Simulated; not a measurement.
Born–Oppenheimer molecular dynamics of ClFGeH₄ (7 atoms, charge 0, multiplicity 1). It starts at the highest image of a converged band, a first-order saddle point between two minima.

Method: RHF/def2-SVP.

```
ensemble                      : NVE (velocity Verlet)
time step                     : 0.5 fs
steps asked                   : 200
starting velocities drawn for : 300 K
seed                          : 10496
```

First frame:

```xyz
7
Properties=species:S:1:pos:R:3
Ge -0.124 0.000 -0.173
F -0.083 0.000 1.883
H 1.400 0.000 -0.026
H -0.584 1.321 -0.748
H -0.584 -1.321 -0.748
Cl -2.546 0.000 1.022
H -1.069 0.000 1.980
```

(1) What does the run give?

(2) What happens to the structure?

(3) How do temperature and energy run in time?

## Answers

(1) All steps were run.

* steps done: 200
* time covered: 100 fs
* mean temperature over the second half: 2182 K
* spread of the potential energy over the second half: 30.8 meV per atom
* mean potential energy of the second half above the start: -173.8 meV per atom

The conserved energy stayed within 0.12 meV per atom of its start (net change 0.043 meV per atom), so the integration is sound. The kinetic energy rose, since the run started high on the potential surface and went downhill. It ends in pieces (ClGeH3 + FH), so much of that is their flight and rotation, not heat. A run of 0.1 ps of so small a system gives no equilibrium averages. The orbitals stay closed-shell, which can raise the energy where a bond breaks towards radicals; this wasn't checked here.

(2) Between its relaxed ends the band would form Ge1–Cl6, F2–H7 and break Ge1–F2, Cl6–H7. These pairs go: Ge1–Cl6 2.70 → 2.33 Å, F2–H7 0.99 → 0.93 Å, Ge1–F2 2.06 → 4.13 Å, Cl6–H7 1.76 → 2.90 Å. In the last frame they stand as after the step (other bonds may differ from the relaxed reactants and products). It ends as ClGeH3 + FH. Pairs count as bonded within 1.25 times the sum of covalent radii (0.12 Å more for H–H). The details hang on the random start.

(3) 
| time (fs) | T (K) | potential energy less start (eV) | conserved less start (meV/atom) |
| --- | --- | --- | --- |
| 0 | 300 | 0.000 | 0.00 |
| 3 | 216 | 0.055 | 0.07 |
| 6 | 192 | 0.070 | 0.00 |
| 9 | 116 | 0.119 | 0.07 |
| 12 | 132 | 0.109 | 0.06 |
| 15 | 220 | 0.052 | 0.00 |
| 18 | 245 | 0.036 | 0.07 |
| 21 | 289 | 0.007 | 0.02 |
| 24 | 258 | 0.028 | 0.05 |
| 27 | 264 | 0.023 | 0.07 |
| 30 | 337 | -0.024 | 0.01 |
| 33 | 413 | -0.073 | 0.06 |
| 36 | 544 | -0.157 | 0.07 |
| 39 | 668 | -0.238 | 0.03 |
| 42 | 841 | -0.350 | -0.01 |
| 45 | 1005 | -0.455 | 0.07 |
| 48 | 1245 | -0.610 | 0.08 |
| 51 | 1548 | -0.807 | -0.01 |
| 54 | 1810 | -0.976 | -0.04 |
| 57 | 2051 | -1.132 | -0.01 |
| 60 | 2188 | -1.219 | 0.07 |
| 63 | 2291 | -1.286 | 0.05 |
| 66 | 2327 | -1.310 | -0.05 |
| 69 | 2222 | -1.243 | -0.07 |
| 72 | 2034 | -1.121 | -0.02 |
| 75 | 1800 | -0.969 | 0.10 |
| 78 | 1749 | -0.936 | 0.09 |
| 81 | 1907 | -1.038 | 0.01 |
| 84 | 2193 | -1.224 | -0.04 |
| 87 | 2503 | -1.424 | -0.04 |
| 90 | 2660 | -1.525 | 0.05 |
| 93 | 2694 | -1.547 | 0.05 |
| 96 | 2615 | -1.496 | 0.00 |
| 99 | 2493 | -1.417 | -0.03 |

The run took 5.3 min on 1 thread of Arm Neoverse V1 (shared host), peak memory 0.16 GiB.
